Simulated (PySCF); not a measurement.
Isomers of C8H14O, mass 126.104 u with the commonest isotopes. Computed with PBE0/pcSseg-1 in PySCF (dipole) on a GFN2-xTB geometry, gas phase. One conformer each, none proved a minimum here; rigid rotors.

Question: Order these by out-of-plane moment Σ m c² = (Ia + Ib − Ic)/2, smallest first.
A. `CC(C)(C)C1=CCOC1`
B. `[CH3:1][CH2:2][CH:3]1[CH2:4][CH2:5][C:6](=[O:7])[CH2:8][CH2:9]1` with C1–C2–C3–C4 -173°, C2–C3–C4–C5 178°, C3–C4–C5–C6 56°, C4–C5–C6–O7 127°, C5–C6–C8–C9 53°
C. `[OH:1][C@H:2]1[CH2:3][C:4]12[CH2:5][CH2:6][CH2:7][CH2:8][CH2:9]2` with H–O1–C2–C3 -139°, O1–C2–C3–C4 111°, C2–C3–C4–C5 -109°, C3–C4–C5–C6 -87°, C4–C5–C6–C7 -57°

Answer: B (23.97 u·Å²), C (44.99 u·Å²), A (58.27 u·Å²).

Question: Order these by rotational constant A, largest first.
A. `[OH:1][C@H:2]1[CH2:3][C:4]12[CH2:5][CH2:6][CH2:7][CH2:8][CH2:9]2` with H–O1–C2–C3 -139°, O1–C2–C3–C4 111°, C2–C3–C4–C5 -109°, C3–C4–C5–C6 -87°, C4–C5–C6–C7 -57°
B. `[CH3:1][CH2:2][CH:3]1[CH2:4][CH2:5][C:6](=[O:7])[CH2:8][CH2:9]1` with C1–C2–C3–C4 -173°, C2–C3–C4–C5 178°, C3–C4–C5–C6 56°, C4–C5–C6–O7 127°, C5–C6–C8–C9 53° (4-ethylcyclohexanone)
C. `CC(C)(C)C1=CCOC1`

Answer: B (3698 MHz), A (3157 MHz), C (2942 MHz).

Question: Order these by dipole moment, smallest first.
A. `CC(C)(C)C1=CCOC1`
B. `[OH:1][C@H:2]1[CH2:3][C:4]12[CH2:5][CH2:6][CH2:7][CH2:8][CH2:9]2` with H–O1–C2–C3 -139°, O1–C2–C3–C4 111°, C2–C3–C4–C5 -109°, C3–C4–C5–C6 -87°, C4–C5–C6–C7 -57°
C. `[CH3:1][CH2:2][CH:3]1[CH2:4][CH2:5][C:6](=[O:7])[CH2:8][CH2:9]1` with C1–C2–C3–C4 -173°, C2–C3–C4–C5 178°, C3–C4–C5–C6 56°, C4–C5–C6–O7 127°, C5–C6–C8–C9 53°

Answer: B (1.64 D), A (2.03 D), C (3.35 D).

```json
{"SMILES": "O[C@H]1CC12CCCCC2", "point group": "C1", "Ia (u·Å²)": "160.09", "Ib (u·Å²)": "426.61", "Ic (u·Å²)": "496.71", "κ": "-0.84", "μa (D)": "1.17", "μb (D)": "0.29", "μc (D)": "1.11"}
{"SMILES": "CCC1CCC(=O)CC1", "point group": "C1", "Ia (u·Å²)": "136.65", "Ib (u·Å²)": "535.26", "Ic (u·Å²)": "623.97", "κ": "-0.91", "μa (D)": "3.12", "μb (D)": "0.38", "μc (D)": "1.14"}
{"SMILES": "CC(C)(C)C1=CCOC1", "point group": "near Cs", "Ia (u·Å²)": "171.81", "Ib (u·Å²)": "446.14", "Ic (u·Å²)": "501.40", "κ": "-0.87", "μa (D)": "1.81", "μb (D)": "0.90", "μc (D)": "0.04"}
```

Cost: 3 timed runs behind this (PBE0/pcSseg-1 NMR shielding; inputs of 23 atoms) took 45 s to 1.7 min of wall time each, on one thread (processor not recorded).
